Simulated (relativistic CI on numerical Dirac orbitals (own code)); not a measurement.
Radial Dirac CI calculation of Fe⁺.

Command:

```sh
python run_levels.py task.json out
```

Input:

```
atom Fe  Z=26  charge=1  electrons=25
nucleus A=56  rms_radius_fm=3.7377
hamiltonian dirac-coulomb  breit=on  qed=on  c_scale=1
orbitals kli  potential=per-configuration
slater_scale 1
correlation none
mixing on
grid step=0.0125 r_max=74.5
scf mixing=0.4 start=green max_iterations=30 tolerance=2e-08 node_fill=0.05
configurations
  [Ar] 3d6 4s
  [Ar] 3d7
end
```

Output:

```
SCF 1: [Ar] 3d6 4s
 iter      energy (Ha)   residual   last orbital (Ha)
    1     -1267.665590   1.16e+00     -0.82154
    2     -1270.938342   3.07e-01     -0.63197
    3     -1271.092814   9.97e-02     -0.57902
    4     -1271.122228   5.44e-02     -0.56287
    5     -1271.125270   2.07e-02     -0.55700
    6     -1271.124839   8.46e-04     -0.55163
    7     -1271.124747   8.79e-04     -0.55107
    8     -1271.124815   1.21e-04     -0.55125
    9     -1271.124809   2.05e-06     -0.55121
   10     -1271.124809   1.51e-06     -0.55122
   11     -1271.124809   6.37e-08     -0.55122
   12     -1271.124809   1.73e-08     -0.55122
SCF 2: [Ar] 3d7
 iter      energy (Ha)   residual   last orbital (Ha)
    1     -1266.424595   1.26e+00     -1.75425
    2     -1270.980544   2.90e-01     -0.78698
    3     -1271.105999   1.05e-01     -0.67493
    4     -1271.129880   5.63e-02     -0.70253
    5     -1271.136795   1.67e-02     -0.67695
    6     -1271.136526   3.57e-03     -0.66244
    7     -1271.136660   1.61e-03     -0.66391
    8     -1271.136768   1.69e-04     -0.66521
    9     -1271.136759   5.81e-06     -0.66507
   10     -1271.136759   4.96e-07     -0.66508
   11     -1271.136759   8.98e-08     -0.66508
   12     -1271.136759   1.74e-09     -0.66508
orbital energies (Ha): 2p1/2 -26.4056  2p3/2 -25.9473  3s -3.9128  3p1/2 -2.6990  3p3/2 -2.6435  3d3/2 -0.7204  3d5/2 -0.7148  4s -0.5512
configuration averages (Ha): Dirac-Coulomb, Breit, QED
  3d6 4s                       -1271.124809    0.467331    0.312882
  3d7                          -1271.136759    0.466856    0.312665
levels: no., configuration, term, J, E (cm-1), weight
   1 3d6 4s                 6D   9/2              0.0  1.00
   2 3d6 4s                 6D   7/2            372.5  1.00
   3 3d6 4s                 6D   5/2            649.6  1.00
   4 3d6 4s                 6D   3/2            841.6  1.00
   5 3d6 4s                 6D   1/2            954.7  1.00
   6 3d6 4s                 4D   7/2          11691.2  1.00
   7 3d6 4s                 4D   5/2          12114.9  1.00
   8 3d6 4s                 4D   3/2          12399.6  1.00
   9 3d6 4s                 4D   1/2          12564.8  1.00
  10 3d7                    4F   9/2          14689.7  0.99
  11 3d7                    4F   7/2          15214.9  0.99
  12 3d7                    4F   5/2          15603.8  0.99
  13 3d7                    4F   3/2          15872.3  0.99
  14 3d6 4s                 4H   13/2         23729.4  1.00
lowest total energy -1270.517162 Ha
end: converged
```

Against the reference input this run has: iteration limit 30. The reference run ends at -1270.517162 Ha with Breit and QED terms. The change (iteration limit 30) leaves the energy and the levels as they were.

With so few configurations and no correlation, terms lie too far apart (by 10 to 50 % or more near neutrality), their order can be wrong, and levels of other configurations are missing. Terms and fine structure of an open d or f shell near neutrality can be off by tens of per cent either way.
